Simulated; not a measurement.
Computed with an electronic-structure code on PBE0-D4/def2-TZVP structures; ΔE is electronic, products minus reactants. CCSD(T)/CBS adds triple-zeta CCSD(T) − MP2 to the extrapolated MP2 energy (def2 sets, frozen cores). This one scheme is used for every species. Double bonds are as drawn, so ΔE can hold a change between cis and trans. Functionals use def2-TZVPP. B3LYP here is the variant with VWN-RPA as its local correlation; programs differ in this. HSE06 is defined as in plane-wave codes. Each species was taken in one conformer, which may not be the lowest.

`[CH3][AlH][C]#N` + `C/C(F)=C\F` → `N#[C][AlH2]` + `CC/C(F)=C\F`  (formal exchange of groups at the Al–C bond)

Task: Is it downhill or uphill in electronic energy at CCSD(T)/CBS, and by how much? (Estimate.)

Result: Computed: Uphill: ΔE = +12.0 kcal/mol.

Task: What do these levels give: LDA (SPW92), B3LYP-D4, CAM-B3LYP-D4, revPBE, BLYP, B3LYP, HSE06, CAM-B3LYP, HF/def2-TZVPP, MP2/def2-TZVPP, SCS-MP2/def2-TZVPP, MP2/def2-QZVPP? (An estimate is asked.)

Result: The calculation gave: LDA (SPW92) 12.6, B3LYP-D4 12.5, CAM-B3LYP-D4 12.1, revPBE 13.7, BLYP 13.5, B3LYP 13.1, HSE06 13.0, CAM-B3LYP 12.5, HF/def2-TZVPP 10.7, MP2/def2-TZVPP 11.9, SCS-MP2/def2-TZVPP 11.1, MP2/def2-QZVPP 12.3 kcal/mol.

Largest T1 diagnostic among the species: 0.013.

Leaving LDA and LC-ωPBE aside and taking each functional with its dispersion term where it has one, the values, not all of them listed here, spread over 2.1 kcal/mol, from B97M-V to r2SCAN-D4. LDA lies −0.9 kcal/mol from PBE without D4. At CCSD(T), def2-SVP lies −3.8 kcal/mol from the extrapolated value and def2-TZVPP −0.5 kcal/mol. From BLYP to BHLYP (50 % exact exchange), in def2-TZVPP and without D4, ΔE moves by −1.3 kcal/mol.

Wall times of runs on species here (5 to 12 atoms): LC-wPBE/def2-TZVPP single point (2 runs), 2.2 to 2.7 s each; CAM-B3LYP-D4/def2-TZVPP single point (4 runs), 1.1 to 3.4 s each; B3LYP-D4/def2-TZVPP single point (4 runs), 1.2 to 4.8 s each; PBE0-D4/def2-TZVP relaxation (4 runs), 7.5 to 39 s each; MP2/def2-QZVPP single point (2 runs), 19 to 29 s each; PBE0-D4/def2-TZVP vibrational analysis (4 runs), 61 s to 2.5 min each. They ran on 2 to 4 threads of AMD EPYC 7R13 or Arm Neoverse V1 (where recorded). Some hosts were shared, and the program was a development build.
